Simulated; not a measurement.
Ideal-gas functions of `F[SiH](S)S` at 400 K and 1 bar, from a frequency run at PBE0-D4/def2-TZVP.

Molar mass 114.24 g/mol, point group C1 (symmetry number 1), electronic degeneracy 1, moments of inertia 116.55, 204.918, 296.529 u Å². Harmonic wavenumbers (cm⁻¹, unscaled): 144, 169, 194, 237, 284, 492, 568, 678, 773, 808, 840, 903, 2256, 2702, 2708.

Use S(trans) = R[1.5 ln M + 2.5 ln T − 1.1517]; rotational temperatures θ = 24.2544 K / I; S(rot) = R[ln(√π/σ · √(T³/θAθBθC)) + 1.5]; for each mode x = 1.438777 ν̃/T, S = R[x/(eˣ − 1) − ln(1 − e⁻ˣ)] and H = RT x/(eˣ − 1); 1 cm⁻¹ = 0.0119627 kJ/mol; R = 8.31446 J/(mol·K).

By hand: the entropy, in J/(mol·K).

Translation 174.1. Rotation: θ = 0.2081, 0.1184, 0.0818 K, giving 117.8. Vibration, mode by mode: 13.88, 12.58, 11.47, 9.89, 8.49, 4.58, 3.68, 2.70, 2.06, 1.87, 1.70, 1.42, 0.02, 0.01, 0.01, in all 74.3. Electronic 0.0. Sum 366.2 J/(mol·K).

By hand: H − E and G − E in kJ/mol, counted from the electronic energy.

Zero-point energy ½ × 13756 × 0.0119627 = 82.3; thermal vibration 16.4; translation, rotation and pV give 4 RT = 13.3. H − E = 112.0 kJ/mol, and G − E = 112.0 − 400 × 366.2/1000 = -34.5 kJ/mol.

Vibration gives 20 % of the entropy, 13.9 J/(mol·K) of it from the mode under 150 cm⁻¹: soft modes count most, and the harmonic formula is weakest for them. The sum counts one conformer and one mirror image; others add a mixing term.

Wall-clock times of runs on this molecule (7 atoms): PBE0-D4/def2-TZVP relaxation, 28 s; PBE0-D4/def2-TZVP vibrational analysis, 1.8 min. They ran on 2 threads of Arm Neoverse V1. The hosts were shared, and the program was a development build.
